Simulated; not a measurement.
The numbers below are computed, except where a source is named.
Hs, 108 electrons, occupied as [Rn] 5f14 6d5.5 7s2 7p0.5 (fractional occupations, a model configuration).

Level of theory: Dirac Kohn-Sham, revPBE, spin-unpolarised, spherical densities, finite nucleus; open shells are shared between the two j in proportion to 2j + 1; Fermi nuclear charge, rms radius 5.97 fm (estimated from 0.836 A^(1/3) + 0.57 fm) (a radial shooting solver on a logarithmic mesh with Libxc functionals).

Energy parts (hartree):
total: -42861.9697
kinetic: 58847.9499
electron-nucleus: -116535.1066
Hartree: 15478.6750
exchange-correlation: -653.4880

Orbitals (lengths in bohr, moments of r in powers of bohr; <r^-3> diverges for s and p1/2; r(max) is where P^2 peaks; r(90%) holds 90 % of the orbital's charge):
orbital      occ.  eigenvalue (hartree)    r(max)  r(90%)  <r^-3>
1s1/2           2             -6375.203  0.005810  0.0199       -
2s1/2           2             -1272.437   0.03715  0.0695       -
2p1/2           2             -1237.508   0.02481  0.0589       -
2p3/2           4             -912.9531   0.03611  0.0759   64350
3s1/2           2             -337.1787    0.1064   0.169       -
3p1/2           2             -320.3050   0.09710   0.161       -
3p3/2           4             -242.5017    0.1191   0.193   17180
3d3/2           4             -216.0493   0.09031   0.171    3105
3d5/2           6             -202.1482   0.09580   0.179    2133
4s1/2           2             -94.09437    0.2356   0.351       -
4p1/2           2             -85.95074    0.2300   0.349       -
4p3/2           4             -64.12004    0.2706   0.407    4945
4d3/2           4             -51.40176    0.2566   0.405   867.7
4d5/2           6             -47.74094    0.2673   0.420   575.7
4f5/2           6             -31.01197    0.2199   0.405   154.5
4f7/2           8             -29.95216    0.2244   0.412   140.9
5s1/2           2             -23.33626    0.4722   0.688       -
5p1/2           2             -19.78398    0.4780   0.707       -
5p3/2           4             -13.73985    0.5557   0.826    1360
5d3/2           4              -8.55851    0.5785   0.899   211.9
5d5/2           6              -7.68602    0.6013   0.938   137.5
6s1/2           2              -3.87808    0.9561    1.45       -
6p1/2           2              -2.68344     1.013    1.59       -
5f5/2           6              -1.71391    0.6644    1.21   25.05
6p3/2           4              -1.56233     1.216    1.96   232.9
5f7/2           8              -1.54895    0.6781    1.25   22.31
7s1/2           2              -0.31970     2.332    4.00       -
6d3/2         2.2              -0.28567     1.532    2.98   19.00
6d5/2         3.3              -0.21204     1.634    3.29   11.06
7p1/2    0.166667              -0.11528     2.856    5.54       -
7p3/2    0.333333              -0.04865     3.869    8.33   10.95

The highest occupied level is 7p3/2 at -1.324 eV. The density falls to 0.001 e/bohr^3 at r = 4.73 bohr. The electron density at the nucleus is 2.462e+07 e/bohr^3. Summed over all electrons, <r^2> = 92.03 bohr^2, which gives a Langevin (diamagnetic) susceptibility term of -72.9 x 10^-6 cm^3/mol.

The run behind this took 0.24 s on one thread (processor not recorded).
